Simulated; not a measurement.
The input:
Input:
```yaml
crystal:
  periodic: [false, false, false]
  atoms:
    - {symbol: C, position_ang: [-0.93900000, -0.09200000, -0.12490000]}
    - {symbol: C, position_ang: [0.48700000, 0.04770000, 0.06480000]}
    - {symbol: C, position_ang: [1.66740000, 0.16340000, 0.22180000]}
    - {symbol: H, position_ang: [-1.14820000, -0.96760000, -0.73910000]}
    - {symbol: H, position_ang: [-1.33630000, 0.79290000, -0.62170000]}
    - {symbol: H, position_ang: [-1.43260000, -0.20900000, 0.83960000]}
    - {symbol: H, position_ang: [2.70170000, 0.26470000, 0.35940000]}
basis:
  gaussian:
    orbitals: def2-SVP
hamiltonian:
  xc: pbe0
total_charge: -1
magnetization: {spin_polarized: true, initial_magnetization: 1}
correlation: {method: ccsd_t}
```

Problem. What does this run give for the SCF-reference <S^2>, T1 diagnostic, coupled-cluster correlation energy (without the perturbative part), total energy?

Solution. 
| Property | Result |
|---|---|
| SCF-reference <S^2> | 0.752 |
| T1 diagnostic | 0.148 |
| coupled-cluster correlation energy (without the perturbative part) | -0.4566 Eh |
| total energy | -116.0609 Eh |

Gas-phase propyne doesn't bind an extra electron. Here the small basis, which has no diffuse functions, holds it in place, so these values depend on the basis and don't describe a stable anion. The large T1 diagnostic also shows that the determinant of PBE0 orbitals is a poor reference for this state, so the CCSD(T) energy is doubtful even within this basis.
